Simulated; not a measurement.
Reactions of `FB[AsH2]`.

Gas-phase electronic energies from the program, PBE0-D4/def2-TZVP geometries. CCSD(T)/CBS is the MP2 limit (def2-TZVPP, def2-QZVPP) plus CCSD(T) − MP2 in def2-TZVPP, frozen cores. This one scheme is used for every species. Functionals use def2-TZVPP. For As, Ga outer-core shells are correlated without core-valence functions, which leaves a few kJ/mol of doubt a bond. Scalar relativity is left out up to krypton. Each species was taken in one conformer, which may not be the lowest.

| reaction | CCSD(T)/CBS(def2) (kJ/mol) |
| --- | --- |
| `FB[AsH2]` + `CBCCO` → `OCC[AsH2]` + `CBBF` | 75 |
| `FB[AsH2]` + H₂O → `O[AsH2]` + `BF` | ? |
| `FB[AsH2]` + `[SiH3][CH2][GaH][Cl]` → `[SiH3]CB[AsH2]` + `[F][GaH][Cl]` | ? |
| `FB[AsH2]` + `CN[SiH3]` → `CN([SiH3])[AsH2]` + `BF` | ? |
| `FB[AsH2]` + NH₃ → `N[AsH2]` + `BF` | 59 |
| `FB[AsH2]` + `C[CH2][AlH2]` → `C[CH]([AlH2])BF` + `[AsH3]` | -26 |
| `FB[AsH2]` + `Cl[SiH](Cl)Cl` → `FB[Si](Cl)(Cl)Cl` + `[AsH3]` | 39 |
| `FB[AsH2]` + `CCF` → `CC(F)BF` + `[AsH3]` | 19 |
| `FB[AsH2]` + `O[SiH2][SiH3]` → `FBO[SiH2][SiH3]` + `[AsH3]` | -142 |
| `FB[AsH2]` + CH₃SH → `CS[AsH2]` + `BF` | -2 |

Question: Fill in the missing values. (Best estimate.)

Answer: Computed: `FB[AsH2]` + H₂O → `O[AsH2]` + `BF`: +54.2 kJ/mol; `FB[AsH2]` + `[SiH3][CH2][GaH][Cl]` → `[SiH3]CB[AsH2]` + `[F][GaH][Cl]`: +33.4 kJ/mol; `FB[AsH2]` + `CN[SiH3]` → `CN([SiH3])[AsH2]` + `BF`: +43.7 kJ/mol.

Largest T1 diagnostic: 0.013, for `FBO[SiH2][SiH3]`.

Wall times of runs on species here (3 to 14 atoms): PBE0-D4/def2-TZVPP single point (25 runs), 0.2 to 5.5 s each; MP2/def2-QZVPP single point (19 runs), 6.5 to 35 s each; PBE0-D4/def2-TZVP relaxation (25 runs), 0.8 to 70 s each; PBE0-D4/def2-TZVP vibrational analysis (21 runs), 0.8 s to 3.1 min each. They ran on 2 to 4 threads of various AMD EPYC, Arm Neoverse and Intel Xeon processors (where recorded). Some hosts were shared, and the program was a development build.
